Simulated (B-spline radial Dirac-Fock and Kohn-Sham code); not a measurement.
Binding energies of Bk⁹²⁺ at several levels of theory

System: berkelium as Bk⁹²⁺ in the configuration 1s2 2s2 2p1.

The density-functional columns are spherical, spin-unpolarised Dirac-Kohn-Sham results without Breit or QED terms: −ε is minus the orbital energy of the initial state and ΔSCF the difference of two total energies. The reference in the last column comes from multi-electron Dirac-Fock with separately optimised hole states, Breit and Lamb-shift corrections added in first order. All numbers are from a radial finite-basis atomic code, in eV; a selection of levels is shown. For the 1s level of heavy atoms much of the gap between ΔSCF and the reference is the Breit and QED part, -770.2 eV here; for other levels the error of the functional can be larger.

| level | LDA −ε | LDA ΔSCF | Dirac-Fock |
| --- | --- | --- | --- |
| 1s | 144632.6 | 145563.9 | 144766.7 |
| 2s | 36391.3 | 36619.1 | 36490.9 |
| 2p | 32398.5 | 32644.6 | 32600.4 |

Values without a named source are computed, but for edge energies of neutral atoms, which are taken from tables.
